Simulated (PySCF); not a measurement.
Isomers of C7H14OS, one GFN2-xTB conformer each. Single-point energies are computed at PBE0/pcSseg-1 (PySCF, gas phase, no added dispersion term), electronic only.

Problem. Rank them by PBE0/pcSseg-1 energy, lowest first (kJ/mol).
A. `[CH3:1][C:2](=[S:3])[O:4][CH2:5][C:6]([CH3:7])([CH3:8])[CH3:9]` with C1–C2–O4–C5 179°, C2–O4–C5–C6 180°
B. `[CH3:1][C@@H:2]([CH:3]1[CH2:4][CH2:5][CH2:6]1)[S@@:7]([CH3:8])=[O:9]` with C1–C2–C3–C4 -52°, C1–C2–S7–C8 162°, C2–C3–C4–C5 -137°, C3–C4–C5–C6 15°, C4–C5–C6–C3 -15°, C2–C3–C6–C5 136°
C. `[CH2:1]=[CH:2][C@@H:3]([CH3:4])[CH2:5][CH2:6][S@:7]([CH3:8])=[O:9]` with C1–C2–C3–C4 125°, C2–C3–C5–C6 61°, C3–C5–C6–S7 62°, C5–C6–S7–C8 169°
D. `[CH3:1][C@@H:2]1[CH2:3][CH2:4][CH2:5][S@@:6](=[O:7])[CH2:8][CH2:9]1` with C1–C2–C3–C4 138°, C2–C3–C4–C5 53°, C3–C4–C5–S6 38°, C4–C5–S6–O7 162°
E. `[CH2:1]=[CH:2][CH2:3][C@@H:4]([CH2:5][CH3:6])[S@@:7]([CH3:8])=[O:9]` with C1–C2–C3–C4 -129°, C2–C3–C4–C5 -77°, C3–C4–C5–C6 -79°, C3–C4–S7–C8 80°

Solution. A (0.0), D (128.6), B (201.9), C (203.2), E (215.2).

As drawn, the lowest has a C=S bond and a quaternary carbon, which the highest lacks; the highest has an S=O bond and a C=C bond outside aromatic rings, which the lowest lacks. Neighbours about 10 kJ/mol apart or less (C[C@@H](C1CCC1)[S@@](C)=O and C=C[C@@H](C)CC[S@](C)=O) can change places with a better method, another conformer or zero-point energy. GFN2-xTB itself gives, in the same order: 0.0, 39.5, 102.4, 155.0, 159.3. Both levels put the same isomer lowest; measured from each level's own lowest isomer, the values differ by up to 99.5 kJ/mol (C[C@@H](C1CCC1)[S@@](C)=O: 102.4 against 201.9).

Problem. Which frontier levels, dipoles and rotational constants go with these structures?

Solution. 
```csv
SMILES,"HOMO (eV, PBE0/pcSseg-1)",LUMO (eV),dipole (D),"A, B, C (MHz)"
CC(=S)OCC(C)(C)C,-6.38,-1.14,2.58,"2456, 724.7, 642.4"
C[C@@H]1CCC[S@@](=O)CC1,-6.33,0.85,4.40,"2460, 1013, 790.9"
C[C@@H](C1CCC1)[S@@](C)=O,-6.46,0.96,3.50,"2158, 971.9, 805.0"
C=C[C@@H](C)CC[S@](C)=O,-6.49,0.22,3.39,"2168, 828.5, 704.8"
C=CC[C@@H](CC)[S@@](C)=O,-6.31,0.01,3.55,"1341, 1258, 782.4"
```

Timing: 5 timed runs behind this (PBE0/pcSseg-1 NMR shielding; inputs of 23 atoms) took 46 s to 2.2 min of wall time each (median 81 s), on one thread of Intel Xeon at 2.5 GHz or Intel Xeon at 2.7 GHz (where recorded). Some hosts were shared with other jobs.
